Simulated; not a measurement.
Ca I, configuration [Ar] 4s1.5 5s0.5 (fractional occupations, a model configuration). All-electron calculation, scalar-relativistic Kohn-Sham, PBE, spin-polarised, spherical densities, point nucleus; open shells are filled with parallel spins first. Program: a radial shooting solver on a logarithmic mesh with Libxc functionals.

Local quantities along the radius. ELF = 1/(1 + alpha^2) is the electron localisation function; alpha = (tau - tau_W)/tau_unif compares the Pauli kinetic energy density with that of the uniform gas (summed over spins); 4 pi r^2 rho is in e/bohr; r v_xc is r times the local exchange-correlation potential of spin up (hartree bohr); s = |grad rho|/(2 (3 pi^2)^(1/3) rho^(4/3)) is the reduced gradient. tau is taken from the large components.

r (bohr)	ELF	alpha	4 pi r^2 rho	r v_xc	s
0.003413	1.000	0.01341	0.7242	-0.09322	0.4397
0.004625	1.000	0.01407	1.259	-0.1119	0.4317
0.006268	1.000	0.01520	2.151	-0.1364	0.4300
0.008428	1.000	0.01698	3.543	-0.1673	0.4342
0.01142	1.000	0.01991	5.737	-0.2071	0.4452
0.01548	0.999	0.02482	8.904	-0.2557	0.4644
0.02098	0.999	0.03359	13.06	-0.3126	0.4944
0.02843	0.997	0.05072	17.74	-0.3751	0.5393
0.03853	0.992	0.08843	21.79	-0.4370	0.6049
0.05181	0.968	0.1804	23.54	-0.4870	0.6931
0.07021	0.833	0.4481	22.06	-0.5176	0.7934
0.09516	0.437	1.136	18.60	-0.5265	0.7980
0.129	0.256	1.705	17.14	-0.5339	0.5291
0.1748	0.481	1.039	20.35	-0.6647	0.2984
0.2369	0.785	0.5237	24.42	-0.8177	0.3674
0.3185	0.853	0.4155	22.17	-0.8719	0.5817
0.4316	0.631	0.7639	13.24	-0.7874	0.9169
0.585	0.117	2.748	6.573	-0.6324	0.8287
0.7928	0.437	1.135	6.782	-0.8055	0.2242
1.074	0.866	0.3927	7.670	-0.9732	0.4536
1.456	0.818	0.4722	4.939	-0.9154	0.8653
1.973	0.328	1.432	1.845	-0.7213	1.405
2.653	0.096	3.076	0.7306	-0.5726	1.188
3.596	0.699	0.6565	0.5059	-0.7058	1.006
4.873	0.729	0.6091	0.2541	-0.5929	1.875
6.605	0.019	7.174	0.07879	-0.5110	2.545
8.951	0.306	1.504	0.06329	-0.5969	0.4637
12.13	0.996	0.06263	0.05402	-0.5379	1.970
16.31	1.000	0.005151	0.01602	-0.4265	4.506
22.1	1.000	0.0003716	0.001520	-0.2941	14.12

On this mesh the ELF has minima near r = 0.13, 0.58, 2.7, 6.6 bohr, which separate the shells, and maxima near 0.32 (0.85), 1.3 (0.87), 4.2 (0.90).

Timing: the calculation behind this took 0.37 s (wall time) on one thread of Arm Neoverse N1. The host was shared with other jobs, which can slow a run.
